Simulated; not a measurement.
Species: Fr2+. Configuration: [Xe] 4f14 5d8 6s2 6p5 5f2 (not the ground configuration).

All-electron calculation, Dirac Kohn-Sham, LDA (Slater exchange, Perdew-Wang correlation), spin-unpolarised, spherical densities, finite nucleus; open shells fill j = l - 1/2 first; Fermi nuclear charge, rms radius 5.6951 fm. Program: a radial shooting solver on a logarithmic mesh with Libxc functionals.

Energy parts (hartree):
total: -24299.9586
kinetic: 28921.2904
electron-nucleus: -61934.0128
Hartree: 9131.6984
exchange-correlation: -418.9347

Orbitals (lengths in bohr, moments of r in powers of bohr; <r^-3> diverges for s and p1/2):
[
 {"orbital": "1s1/2", "occ.": "2", "eigenvalue (hartree)": "-3713.713", "<r^-3>": "-", "small-component weight": "1.12e-01"},
 {"orbital": "2s1/2", "occ.": "2", "eigenvalue (hartree)": "-679.7562", "<r^-3>": "-", "small-component weight": "2.61e-02"},
 {"orbital": "2p1/2", "occ.": "2", "eigenvalue (hartree)": "-654.9421", "<r^-3>": "-", "small-component weight": "2.62e-02"},
 {"orbital": "2p3/2", "occ.": "4", "eigenvalue (hartree)": "-548.1576", "<r^-3>": "28860", "small-component weight": "2.26e-02"},
 {"orbital": "3s1/2", "occ.": "2", "eigenvalue (hartree)": "-168.4560", "<r^-3>": "-", "small-component weight": "8.86e-03"},
 {"orbital": "3p1/2", "occ.": "2", "eigenvalue (hartree)": "-157.0646", "<r^-3>": "-", "small-component weight": "8.82e-03"},
 {"orbital": "3p3/2", "occ.": "4", "eigenvalue (hartree)": "-132.8366", "<r^-3>": "6984", "small-component weight": "7.77e-03"},
 {"orbital": "3d3/2", "occ.": "4", "eigenvalue (hartree)": "-114.1840", "<r^-3>": "1236", "small-component weight": "7.67e-03"},
 {"orbital": "3d5/2", "occ.": "6", "eigenvalue (hartree)": "-109.1294", "<r^-3>": "980.6", "small-component weight": "7.40e-03"},
 {"orbital": "4s1/2", "occ.": "2", "eigenvalue (hartree)": "-41.52911", "<r^-3>": "-", "small-component weight": "3.14e-03"},
 {"orbital": "4p1/2", "occ.": "2", "eigenvalue (hartree)": "-36.46959", "<r^-3>": "-", "small-component weight": "3.05e-03"},
 {"orbital": "4p3/2", "occ.": "4", "eigenvalue (hartree)": "-30.32843", "<r^-3>": "1782", "small-component weight": "2.64e-03"},
 {"orbital": "4d3/2", "occ.": "4", "eigenvalue (hartree)": "-22.09808", "<r^-3>": "291.5", "small-component weight": "2.43e-03"},
 {"orbital": "4d5/2", "occ.": "6", "eigenvalue (hartree)": "-20.95441", "<r^-3>": "225.4", "small-component weight": "2.33e-03"},
 {"orbital": "4f5/2", "occ.": "6", "eigenvalue (hartree)": "-10.17893", "<r^-3>": "53.05", "small-component weight": "1.99e-03"},
 {"orbital": "4f7/2", "occ.": "8", "eigenvalue (hartree)": "-9.89807", "<r^-3>": "49.98", "small-component weight": "1.94e-03"},
 {"orbital": "5s1/2", "occ.": "2", "eigenvalue (hartree)": "-9.12283", "<r^-3>": "-", "small-component weight": "9.49e-04"},
 {"orbital": "5p1/2", "occ.": "2", "eigenvalue (hartree)": "-7.24401", "<r^-3>": "-", "small-component weight": "8.62e-04"},
 {"orbital": "5p3/2", "occ.": "4", "eigenvalue (hartree)": "-5.89218", "<r^-3>": "390.6", "small-component weight": "7.31e-04"},
 {"orbital": "5d3/2", "occ.": "4", "eigenvalue (hartree)": "-3.14575", "<r^-3>": "50.33", "small-component weight": "5.51e-04"},
 {"orbital": "5d5/2", "occ.": "4", "eigenvalue (hartree)": "-2.95169", "<r^-3>": "38.42", "small-component weight": "5.23e-04"},
 {"orbital": "6s1/2", "occ.": "2", "eigenvalue (hartree)": "-1.76827", "<r^-3>": "-", "small-component weight": "2.20e-04"},
 {"orbital": "6p1/2", "occ.": "2", "eigenvalue (hartree)": "-1.25340", "<r^-3>": "-", "small-component weight": "1.72e-04"},
 {"orbital": "6p3/2", "occ.": "3", "eigenvalue (hartree)": "-1.03994", "<r^-3>": "60.07", "small-component weight": "1.38e-04"},
 {"orbital": "5f5/2", "occ.": "2", "eigenvalue (hartree)": "-0.38219", "<r^-3>": "2.543", "small-component weight": "1.55e-04"},
 {"orbital": "5f7/2", "occ.": "0", "eigenvalue (hartree)": "-0.36975", "<r^-3>": "2.308", "small-component weight": "1.47e-04"}
]

The highest occupied level is 5f5/2 at -10.400 eV. The electron density at the nucleus is 4.07e+06 e/bohr^3. Summed over all electrons, <r^2> = 61.56 bohr^2, which gives a Langevin (diamagnetic) susceptibility term of -48.8 x 10^-6 cm^3/mol. The density falls to 0.001 e/bohr^3 at r = 4.10 bohr.

The calculation behind this took 0.25 s of wall time on one thread (processor not recorded).
